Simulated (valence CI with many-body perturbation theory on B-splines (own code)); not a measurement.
**Ts⁸⁵⁺: one-electron terms**

Level of theory: valence CI with perturbative core correlation (CI+MBPT): four valence electrons over a frozen Dirac-Fock core [Ar] 3d10, radial functions for each j: 11 s, 11 p, 9 d, 7 f, 5 g, 2 h, 1 i, with the one-electron correlation potential Σ1 (screened to all orders), the two-electron term Σ2, the three-electron term Σ3, Breit, model QED; selected single and double excitations, second order for the rest (own B-spline code, finite nucleus).

The last digits are not significant, and no measured levels were compared; by estimate large intervals hold to a few tenths of a per cent, small ones and those within an open d or f shell to about a per cent. The start configuration was taken from a lighter ion of the sequence.

These are the spectroscopic orbitals of the CI (the correlating ones are not listed), shaped by the core and the other valence electrons. h is the expectation value of the core's Dirac-Fock operator, without the valence repulsion; Σ1 is computed up to l = 3 at one energy for each symmetry, that of its lowest orbital but kept below the first core excitation, so for empty shells it is not the orbital's own correlation shift; Breit and QED include the response of the core.

```tsv
Orbital	h (hartree)	Σ1 (cm⁻¹)	Breit (cm⁻¹)	QED (cm⁻¹)	⟨r⟩ (bohr)
4s1/2	-343.99	-21082	116074	76739	0.1951
5s1/2	-205.59	-7533	50971	35366	0.3281
6s1/2	-136.56	-3654	26381	18954	0.4966
7s1/2	-97.219	-2081	15629	11343	0.6996
4p1/2	-336.05	-24230	181091	21467	0.1890
5p1/2	-201.7	-8711	80699	9866	0.3241
6p1/2	-134.4	-4272	41336	5329	0.4941
7p1/2	-95.904	-2446	24645	3201	0.6988
4p3/2	-288.53	-15361	68377	20558	0.2227
5p3/2	-179.07	-6384	32333	9973	0.3672
6p3/2	-121.88	-3334	21566	5576	0.5465
7p3/2	-88.272	-1979	13194	3430	0.7606
4d3/2	-277.15	-19663	66712	-651	0.2094
5d3/2	-173.52	-7878	32048	-107	0.3569
6d3/2	-118.78	-4068	17904	-2.3	0.5391
4d5/2	-269.03	-16874	43792	2364	0.2173
5d5/2	-169.49	-6697	20158	1334	0.3666
6d5/2	-116.48	-3456	11408	803	0.5506
4f5/2	-257.76	-18049	33560	-2344	0.1912
5f5/2	-164.38	-5991	14259	-1115	0.3440
4f7/2	-255.08	-15865	17133	-528	0.1948
5f7/2	-162.92	-5326	7358	-197	0.3482
5g7/2	-160.08		2171	-362	0.3107
5g9/2	-159.39		590	79.6	0.3130
```

Among the shells of the start configuration 4s2 4p2, Σ1 is largest in size for 4p1/2, where it is 0.033 % of h.

Lowest root of each symmetry, sizes in configuration state functions:

| J | Parity | Roots | Reference | Variational | Second order | Change by selected CI (cm⁻¹) | Change by second order (cm⁻¹) |
| --- | --- | --- | --- | --- | --- | --- | --- |
| 0 | even | 8 | 39 | 16321 | 66424 | -17129 | -1 |
| 1 | even | 12 | 80 | 39999 | 181374 | -13951 | -6 |
| 2 | even | 18 | 114 | 40000 | 254618 | -14485 | -40 |
| 3 | even | 13 | 99 | 40000 | 261879 | -19592 | -67 |
| 4 | even | 8 | 82 | 39985 | 284375 | -21388 | -40 |
| 5 | even | 2 | 47 | 24827 | 176483 | -13888 | -22 |
| 0 | odd | 5 | 23 | 12028 | 57692 | -14911 | -4 |
| 1 | odd | 10 | 60 | 34724 | 170466 | -17498 | -4 |
| 2 | odd | 12 | 71 | 39999 | 210407 | -15766 | -15 |
| 3 | odd | 9 | 60 | 40000 | 248093 | -18215 | -39 |
| 4 | odd | 3 | 39 | 31065 | 215370 | -26152 | -11 |
| 5 | odd | 1 | 18 | 27407 | 190039 | -21477 | -40 |

The calculation behind this took 4.7 min (wall time) on one thread of AMD EPYC 7R43 (Zen 3). The host was shared with other jobs, which can slow a run.
